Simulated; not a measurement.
Geometry optimisation, DFT PBE, scalar-relativistic, plane waves, PAW.

input.yaml

```yaml
crystal:
  lattice:
    - [6.68, 0.0, 0.0]
    - [-3.34, 5.78505, 0.0]
    - [0.0, 0.0, 16.15]
  atoms:
    - { symbol: Ta, position: [0.0, 0.0, 0.15944272] }
    - { symbol: S, position: [0.33333333, 0.16666666, 0.25696594] }
    - { symbol: S, position: [0.33333333, 0.16666666, 0.0619195] }
    - { symbol: Ta, position: [-1.0e-08, 0.49999997, 0.15944272] }
    - { symbol: S, position: [0.33333332, 0.66666663, 0.25696594] }
    - { symbol: S, position: [0.33333332, 0.66666663, 0.0619195] }
    - { symbol: Ta, position: [0.5, 0.0, 0.15944272] }
    - { symbol: S, position: [0.83333333, 0.16666666, 0.25696594] }
    - { symbol: S, position: [0.83333333, 0.16666666, 0.0619195] }
    - { symbol: Ta, position: [0.49999999, 0.49999997, 0.15944272] }
    - { symbol: S, position: [0.83333332, 0.66666663, 0.25696594] }
    - { symbol: S, position: [0.83333332, 0.66666663, 0.0619195] }
    - { symbol: K, position: [0.66666666, 0.33333332, 0.4123839] }
basis:
  ecutwfc: 420.0
kpoints:
  mp_grid: { grid: [3, 3, 1] }
hamiltonian:
  xc: pbe
scf:
  occupations: { method: gaussian, width: 0.1 }
  lower_state_search: "off"
relax:
  f_tol: 0.03
  max_steps: 60
  adjacent_minimum: "off"
```

Launched with:

```bash
$ dft run input.yaml --threads 2 --pin off --max-ram 5120MiB --backend cpu --events-out ev --progress --plain --runs-dir out
```

Where does it end, and by what steps?

It converged. Limits of this set-up: coarse k mesh, slab without dipole correction, odd electron count without spin. After 5 steps the energy has fallen by 0.153 eV; K13 moved furthest, 0.26 Å.

| step | energy less start (eV) | largest force component (eV/Å) | accepted |
| --- | --- | --- | --- |
| 0 | 0.0000 | 0.617 | yes |
| 1 | -0.0805 | 0.372 | yes |
| 2 | -0.1350 | 0.296 | yes |
| 3 | -0.1488 | 0.163 | yes |
| 4 | -0.1524 | 0.060 | yes |
| 5 | -0.1528 | 0.004 | yes |

```xyz
13
Lattice="6.6800 0.0000 0.0000 -3.3400 5.7851 0.0000 0.0000 0.0000 16.1500" Properties=species:S:1:pos:R:3
Ta 0.000 0.000 2.567
S 1.659 0.958 4.140
S 1.688 0.974 1.059
Ta -1.615 2.924 2.593
S 0.000 3.857 4.220
S 0.000 3.857 1.001
Ta 3.340 -0.063 2.593
S 5.021 0.958 4.140
S 4.992 0.974 1.059
Ta 1.615 2.924 2.593
S 3.340 3.869 4.140
S 3.340 3.836 1.059
K 3.340 1.928 6.397
```

The run took 20 s on 2 threads of Intel(R) Xeon(R) CPU @ 2.80GHz (Skylake/Cascade Lake), with other jobs on the host, peak memory 0.89 GiB.
